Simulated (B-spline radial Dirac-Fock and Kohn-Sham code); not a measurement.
Photoemission from Th at 2170 eV, detector at θ = 90°, φ = 0°

System: the free thorium atom, configuration [Rn] 6d2 7s2. Model: Dirac-Hartree-Slater photoionisation with a Latter tail; cross sections with all multipoles, angular parameters from the dipole term and its interference with E2. Program: a radial B-spline solver. Thresholds are tabulated edges, those marked * orbital energies of the model. For linearly polarised light dσ/dΩ = σ/(4π) [1 + β P₂(cos θ) + (δ + γ cos²θ) sin θ cos φ], with θ from the polarisation vector and φ the angle between the beam and the projection of the electron momentum on the plane normal to the polarisation. The dipole factor is 1 + βP₂ and the non-dipole term is the rest of the bracket. Open shells are filled statistically over j.

| subshell | threshold (eV) | σ (kb) | β | γ | δ | dipole factor | non-dipole term | dσ/dΩ (kb/sr) |
| --- | --- | --- | --- | --- | --- | --- | --- | --- |
| 4s | 1330.0 | 17.6 | 1.68 | 0.88 | 0.002 | 0.159 | +0.002 | 0.225 |
| 4p1/2 | 1168.0 | 19.3 | 1.33 | 0.66 | 0.026 | 0.334 | +0.026 | 0.553 |
| 4p3/2 | 966.4 | 61.3 | 1.32 | 0.33 | 0.012 | 0.338 | +0.012 | 1.71 |
| 4d3/2 | 712.1 | 82.6 | 1.10 | -0.03 | 0.008 | 0.452 | +0.008 | 3.02 |
| 4d5/2 | 675.2 | 119 | 1.25 | -0.05 | 0.009 | 0.377 | +0.009 | 3.66 |
| 4f5/2 | 342.4 | 82.5 | 1.05 | 0.24 | 0.092 | 0.473 | +0.092 | 3.70 |
| 4f7/2 | 333.1 | 104 | 1.05 | 0.26 | 0.092 | 0.475 | +0.092 | 4.69 |
| 5s | 290.0 | 5.38 | 1.75 | 0.57 | -0.001 | 0.125 | -0.001 | 0.0532 |
| 5p1/2 | 229.0 | 5.63 | 1.61 | 0.38 | -0.008 | 0.196 | -0.008 | 0.0843 |
| 5p3/2 | 182.0 | 15.2 | 1.53 | 0.16 | -0.005 | 0.235 | -0.005 | 0.279 |
| 5d3/2 | 92.50 | 15.3 | 1.29 | -0.04 | 0.009 | 0.354 | +0.009 | 0.441 |
| 5d5/2 | 85.40 | 21.7 | 1.39 | -0.04 | 0.009 | 0.307 | +0.009 | 0.544 |
| 6s | 50.02* | 1.20 | 1.76 | 0.51 | -0.001 | 0.119 | -0.001 | 0.0112 |
| 6p1/2 | 32.99* | 1.08 | 1.64 | 0.33 | -0.010 | 0.179 | -0.010 | 0.0145 |
| 6p3/2 | 24.46* | 2.66 | 1.56 | 0.14 | -0.006 | 0.220 | -0.006 | 0.0456 |
| 6d3/2 | 5.19* | 0.274 | 1.32 | -0.04 | 0.009 | 0.342 | +0.009 | 0.00765 |
| 6d5/2 | 4.57* | 0.363 | 1.40 | -0.04 | 0.009 | 0.298 | +0.009 | 0.00889 |
| 7s | 5.73* | 0.142 | 1.76 | 0.51 | -0.002 | 0.118 | -0.002 | 0.00131 |

Values without a named source are computed, but for edge energies of neutral atoms, which are taken from tables.
